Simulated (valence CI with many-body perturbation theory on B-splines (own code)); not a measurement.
## Run record, Ac⁵⁰⁺

Computed by configuration interaction combined with many-body perturbation theory (CI+MBPT): three valence electrons over a frozen Dirac-Fock core [Kr], radial functions for each j: 6 s, 6 p, 5 d, 5 f, 1 g, with the one-electron correlation potential Σ1 (screened to all orders), the two-electron term Σ2, the three-electron term Σ3, Breit, model QED; selected single and double excitations, second order for the rest, scaled by the run's own slope (own B-spline code, finite nucleus).

Command, and the settings that its task file holds:

```sh
python run_cv.py task.json out
```

```
atom Ac  Z=89  mass_number=227  rms_radius_fm=5.6697
core [Kr]
valence 4d3
avg = 1
basis = S
breit = 1
cap = 10000
capref = 1200
cscale = 1
de = 0.0
dress = 0
eps = 2e-08
extrap = 1
h = 0.27
hh = 1
l2 = 3
lcore = 6
maxit = 60
n2 = 5
natural = 1
nlev = 21
nno = [3, 3, 3, 3, 1]
nroot = 26
nsp = [3, 3, 2, 2, 0]
pt2 = 1
qed = 1
rmax = 0.65
rpa = 1
s1 = 1
s2 = 1
s3 = 1
screen = 1
tol = 2e-05
whole = 1
```

It took 22 s on 1 thread of Intel(R) Xeon(R) Platinum 8488C (Sapphire Rapids), on a shared host.

Log. The first blocks belong to the next ion, which gives the ionisation energy. Fields: 2J, parity (1 odd), roots, reference size, generating configurations, candidates as configurations/state functions, variational space P, stored matrix elements, Davidson steps; e2 is the range of second-order energies in hartree. The first line gives the box (bohr), its intervals, the orbitals and the steps of their self-consistent field. Window is the range of levels sought, series limit the energy at which the first omitted orbital would enter, core excitation an estimate of the first excitation out of the core, left out the lowest levels not solved, and shifts from estimates the range by which levels moved from their first estimate, all in cm⁻¹.

```
rmax 0.7 intervals 51 orbitals 40 references ['4d3', '4d2 4f', '4d 4f2', '4f3'] scf 2 t 0.7
2J=4 par=0 roots 2 ref 42 generators 2 cand 293/293 P 235/235 nnz 0 it 0
2J=4 par=0 roots 2 ref 42 generators 5 cand 100/100 P 293/293 nnz 0 it 0
   second order: generators 8 cand 42/42 e2 -0.00000 -0.00000
2J=0 par=0 roots 2 ref 17 generators 4 cand 108/108 P 113/113 nnz 0 it 0
2J=0 par=0 roots 2 ref 17 generators 4 cand 12/12 P 123/123 nnz 0 it 0
   second order: generators 6 cand 2/2 e2 -0.00000 -0.00000
reference levels 19, estimated 1, window 0 1/cm; series limit 24308, core excitation 1730294
2J=3 par=0 roots 1 ref 5 generators 4 cand 983/2415 P 250/618 nnz 0 it 0
2J=3 par=0 roots 1 ref 5 generators 4 cand 913/2220 P 378/948 nnz 0 it 0
   second order: generators 4 cand 785/1890 e2 -0.00000 -0.00000
left out: unestimated 382956, estimated none, shifts from estimates 0 to 0
operators 2.4
```

The Davidson iterations converged. The settings are bad on purpose, so the numbers may not be properties of the ion.

No measured spectrum was set against this ion. As an estimate, large intervals hold to a few tenths of a per cent, small ones and those within an open d or f shell to about a per cent. Only levels of the ground parity were solved; by the run's estimate the other parity begins above the list, which can be wrong where configurations are misplaced.

```yaml
Valence_energy: -317.814 hartree
Ionisation_energy: "2805.4 eV (NIST: 2833 ± 4 eV (theoretical))"
Reference_configurations_for_the_orbitals: 4d3, 4d2 4f, 4d 4f2, 4f3
Radial_orbitals: 40
Box_radius: 0.65 bohr
Largest_variational_space: 948
Lowest_levels: (4d3/2^3) J=3/2 0.0 cm⁻¹
```

Levels are named by their leading jj configuration (3d3/2^4 stands for four electrons in 3d with j = 3/2), which in mixed levels can hold well under half, so a name can repeat and another be missing.
